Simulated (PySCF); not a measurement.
Electron correlation in At²⁺ (astatine, charge +2)

[Xe] 4f14 5d10 6s2 6p3, high-spin 4S determinant. Calculation: PySCF 2.14, in x2c-TZVPPall with one added diffuse shell each of s, p, d, f type (12s8p7d4f, 99 functions); scalar relativity by spin-free X2C-1e. Frozen: [Xe] 4f14 5d10; 5 electrons correlated.

```tsv
level	correlation energy (mhartree)
CCSD	-62.36
(T)	-1.33
CCSD(T)	-63.69
```

Diagnostics: T1 = 0.0024, D1 = 0.0054, largest double amplitude 0.033.

**Question.** Is a single reference adequate?

**Answer.** Yes, within this model without spin-orbit coupling: T1 lies below 0.03 and no double amplitude reaches 0.07.

Spin-orbit coupling is strong in this species, so the high-spin LS determinant is a model state.
